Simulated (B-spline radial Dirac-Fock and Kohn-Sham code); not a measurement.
## Pu: N5-O23O23 lines in intermediate coupling

System: atomic plutonium in the configuration [Rn] 5f6 7s2.

Calculated with an atomic code on a B-spline grid, using Dirac-Fock ΔSCF + Breit + QED. The two-hole levels come from diagonalising the Coulomb interaction among the jj configurations; intensities are independent-particle Coulomb rates. Kinetic energies are from the vacuum level. Correlation energy is missing from these numbers. Open outer shells are spectators and are not coupled to the holes.

```
kinetic energy (eV)  J  leading jj holes (weight)  leading LS term (weight)
              209.1  0                O2O2 (1.00)                ³P0 (0.63)
              273.4  2                O2O3 (1.00)                ¹D2 (0.70)
              276.3  1                O2O3 (1.00)                ³P1 (1.00)
              332.6  0                O3O3 (1.00)                ¹S0 (0.63)
              338.1  2                O3O3 (1.00)                ³P2 (0.70)
```

The intensity is shared as follows: 273.4 eV 71.0 %, 338.1 eV 19.9 %, 209.1 eV 5.6 %, 276.3 eV 2.2 %, 332.6 eV 1.3 %.

The strongest line, by its leading LS label ¹D2, lies at 273.4 eV. The mean weight of the leading component is 1.00 in jj and 0.73 in LS coupling, so jj labels describe these levels better.
